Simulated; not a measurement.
The numbers below are computed, except where a source is named.
Q: The radium ion Ra+, [Rn] 7s1. Code: a radial shooting solver on a logarithmic mesh with Libxc functionals. Model: non-relativistic Kohn-Sham, LDA (Slater exchange, Perdew-Wang correlation), spin-polarised, spherical densities, point nucleus. Every spin shell is full or empty, so the densities are truly spherical. Functionals are evaluated on that one density, not self-consistently. Rank these orbital-free kinetic functionals by their error against the exact value of the orbitals, and give that value: Thomas-Fermi, von Weizsacker, TF + vW, APBEK, revAPBEK, Perdew 92, Thakkar, Pearson, LKT, PG1, DePristo-Kress.

A: Exact: 23081.7 hartree. From best to worst, with 100 (|E| - |E exact|)/|E exact| (equal figures are ties): APBEK +0.06, revAPBEK +0.19, DePristo-Kress -0.19, Perdew 92 -0.65, Thakkar -0.79, Pearson -0.80, Thomas-Fermi -4.46, PG1 +11.95, LKT +15.35, TF + vW +29.80, von Weizsacker -65.74.

The calculation behind this took 0.35 s (wall time) on one thread (processor not recorded).
